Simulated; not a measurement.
Problem. Species: Cf I. Configuration: [Xe] 4f14 5d10 5f10 6p6 7s2 7p2 (not the ground configuration). Method: Dirac Kohn-Sham, XLYP, spin-unpolarised, spherical densities, finite nucleus; open shells fill j = l - 1/2 first; Fermi nuclear charge, rms radius 5.84 fm (estimated from 0.836 A^(1/3) + 0.57 fm); computed with a radial shooting solver on a logarithmic mesh with Libxc functionals. Some entries of the table are withheld. Estimate them.

orbital,occ.,eigenvalue (Ry),<1/r> (bohr^-1),r(max) (bohr)
1s1/2,2,-9932.463,137.8,0.007213
2s1/2,2,-1901.757,35.37,0.04398
2p1/2,2,-1840.580,35.41,0.03075
2p3/2,4,-1453.413,24.53,0.04049
3s1/2,2,-490.1846,12.77,0.1246
3p1/2,2,-461.6389,12.70,0.1148
3p3/2,4,-370.9622,9.809,0.1340
3d3/2,4,-325.7454,9.714,0.1025
3d5/2,6,-308.0531,9.172,0.1075
4s1/2,2,-129.9418,5.481,0.2764
4p1/2,2,-116.7004,(1),0.2716
4p3/2,4,-92.31639,(2),0.3081
4d3/2,4,-71.29485,4.213,0.2949
4d5/2,6,-66.91828,4.022,0.3050
4f5/2,6,-39.21810,3.778,0.2556
4f7/2,8,-38.01890,3.706,0.2600
5s1/2,2,-30.23665,2.478,0.5648
5p1/2,2,-24.82958,2.367,0.5771
5p3/2,4,-18.63376,1.990,0.6505
5d3/2,4,-10.69436,1.771,0.6916
5d5/2,6,-9.77301,1.695,0.7149
6s1/2,0,-4.91177,1.047,1.183
6p1/2,2,-3.27273,0.9372,1.277
6p3/2,4,-2.23160,0.7796,1.475
5f5/2,6,(3),1.197,0.8595
5f7/2,4,(4),1.164,0.8768
7s1/2,2,-0.52079,0.3818,2.892
6d3/2,0,-0.46054,0.5264,1.944
6d5/2,0,-0.38874,0.4949,2.046
7p1/2,2,-0.22660,0.2970,3.534
7p3/2,0,-0.13890,0.2404,4.266

Solution. 
(1) 4p1/2 <1/r> (bohr^-1): 5.377
(2) 4p3/2 <1/r> (bohr^-1): 4.387
(3) 5f5/2 eigenvalue (Ry): -1.18751
(4) 5f7/2 eigenvalue (Ry): -1.05935

Time and hardware: the run behind this took 0.28 s (wall time) on one thread (processor not recorded).
